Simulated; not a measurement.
`BC([SiH3])Cl` + `[AlH2][SH]` → `[SiH3][CH](Cl)[AlH][SH]` + BH₃ at 298.15 K and 1 bar (formal exchange of groups at a C–B bond).

Calculated with an electronic-structure code (gas phase, PBE0-D4/def2-TZVP geometries, no zero-point term in ΔE). CBS: MP2 limit from def2 TZ/QZ plus the TZ coupled-cluster correction, frozen cores. This one scheme is used for every species. Each species was taken in one conformer, which may not be the lowest. Close contacts that the SMILES don't draw, and that count in the energies: Al···Cl 2.52 Å in `[SiH3][CH](Cl)[AlH][SH]`.

```
                  species  CCSD(T)/CBS energy (Eh)  H − E (kJ/mol)  S (J/(mol·K))
           `BC([SiH3])Cl`               -815.28706           186.2          330.5
             `[AlH2][SH]`               -641.61836            72.6          268.0
`[SiH3][CH](Cl)[AlH][SH]`              -1430.35131           181.5          392.8
                      BH₃                -26.55200            78.7          188.3
```

H − E and S are ideal-gas, rigid-rotor, harmonic terms from PBE0-D4/def2-TZVP, for one conformer and one mirror image of each species. 1 Eh = 2625.50 kJ/mol, R = 8.31446 J/(mol·K).

Problem. By hand: ΔE, ΔH, ΔS and ΔG.

Solution. ΔE = (-1430.35131) + (-26.55200) − (-815.28706) − (-641.61836) = 0.00211 Eh = 5.5 kJ/mol. Δ(H − E) = 181.5 + 78.7 − 186.2 − 72.6 = 1.4, so ΔH = 6.9 kJ/mol. ΔS = 392.8 + 188.3 − 330.5 − 268.0 = -17.4 J/(mol·K). ΔG = 6.9 − 298.15 × (-17.4)/1000 = 12.1 kJ/mol.

Problem. By hand: the equilibrium constant, and the temperature at which ΔG would vanish if ΔH and ΔS stayed fixed.

Solution. log₁₀ K = −ΔG/(RT ln 10) = -2.1. ΔH and −TΔS have one sign here, so there is no such temperature.

TΔS isn't small against ΔH here. A doubt of 5 kJ/mol in ΔE shifts log₁₀ K by 0.9 here. Other conformers and mirror images would add mixing entropy, several J/(mol·K) or more a flexible species. These are equilibria of isolated gas molecules and say nothing of rates. Largest T1 diagnostic: 0.012 (customary marks: 0.02 for closed shells, 0.045 for open ones).

Wall times of runs on species here (4 to 11 atoms): PBE0-D4/def2-TZVP relaxation (4 runs), 2 to 69 s each; PBE0-D4/def2-TZVP vibrational analysis (4 runs), 3.5 s to 4.4 min each. They ran on 2 to 4 threads of Intel Xeon Platinum 8259CL or Intel Xeon Platinum 8375C (where recorded). Some hosts were shared, and the program was a development build.
